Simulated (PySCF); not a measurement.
Method: GFN2-xTB structure, NMR shieldings at PBE0/pcSseg-1/GIAO, in PySCF 2.14 (no relativistic terms, equivalent nuclei averaged, isolated molecule, single conformer).

Shifts are taken against calculated references (same method and geometry level): 1H (σref 31.72) and 13C (σref 186.93) against TMS. Shifts are as computed. Against solution values, carbons near 30 ppm lie about +3 ppm off and those near 130 ppm about +5 ppm. Of 1211 compounds with measured shifts, 218 miss one by over three times the rms of a fit or turn the order of signals round; such compounds aren't used in these exercises.

Question: Order these molecules by the shift of their most shielded carbon, lowest δ first.
A. O=COC1=CC(=O)C1
B. C=CC(=C)/C=C\OC(C)C
C. CC1=C(F)[P@@]1(=O)c1ccco1
D. O=C=PC1CCC1

Answer: C (11.6 ppm, allylic methyl carbon), D (18.6 ppm, sp3 CH2 in a ring), B (25.0 ppm, methyl carbon), A (53.7 ppm, sp3 CH2 α to a carbonyl).

Question: Order these molecules by the shift of their most deshielded carbon-bound hydrogen, lowest δ first.
A. O=C=PC1CCC1
B. CC1=C(F)[P@@]1(=O)c1ccco1
C. O=COC1=CC(=O)C1
D. C=CC(=C)/C=C\OC(C)C

Answer: A (2.76 ppm, hydrogen on an sp3 CH2 in a ring), D (7.31 ppm, hydrogen on an alkene CH), B (7.80 ppm, hydrogen on an aromatic CH), C (8.29 ppm, hydrogen on an ester carbonyl carbon).

Question: How many 13C and 1H signals does each give (equivalence by symmetry and fast rotation, but not about amide C–N or C=N bonds)? `O=COC1=CC(=O)C1`, `O=C=PC1CCC1`, `C=CC(=C)/C=C\OC(C)C`, `CC1=C(F)[P@@]1(=O)c1ccco1`

Answer: O=COC1=CC(=O)C1: 5 C, 3 H; O=C=PC1CCC1: 4 C, 5 H; C=CC(=C)/C=C\OC(C)C: 8 C, 9 H; CC1=C(F)[P@@]1(=O)c1ccco1: 7 C, 4 H.

Cost: 4 timed runs behind this (PBE0/pcSseg-1 NMR shielding; inputs of 12 to 24 atoms) took 26 to 53 s of wall time each, on one thread of various Arm Neoverse and Intel Xeon processors. The hosts were shared with other jobs, which can slow a run.
